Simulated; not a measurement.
Correlation energies from several functionals, in hartree. Species: Tl3+ [Xe] 4f14 5d10; Th4+ [Rn]; Ga2+ [Ar] 3d10 4s1. All-electron calculation, non-relativistic Kohn-Sham, PBE, spin-polarised, spherical densities, point nucleus. Program: a radial shooting solver on a logarithmic mesh with Libxc functionals. Every spin shell is full or empty, so the densities are truly spherical. Functionals are evaluated on that one density, not self-consistently.

functional,Tl3+,Th4+,Ga2+
PW92,-8.3075,-9.2452,-2.6621
Wigner,-4.2510,-4.6801,-1.5311
Chachiyo,-8.2187,-9.1502,-2.6224
PBE,-4.8945,-5.4547,-1.4031
LYP,-4.3066,-4.7584,-1.4186
P86,-5.4887,-6.1309,-1.5902
PW91,-5.2509,-5.8543,-1.5256
TPSS,-4.8921,-5.4523,-1.4050
r2SCAN,-4.9172,-5.4988,-1.4211
Tao-Mo,-4.7870,-5.3392,-1.3394

Cost: 3 timed runs behind this took 0.12 to 0.21 s of wall time each, on one thread (processor not recorded).
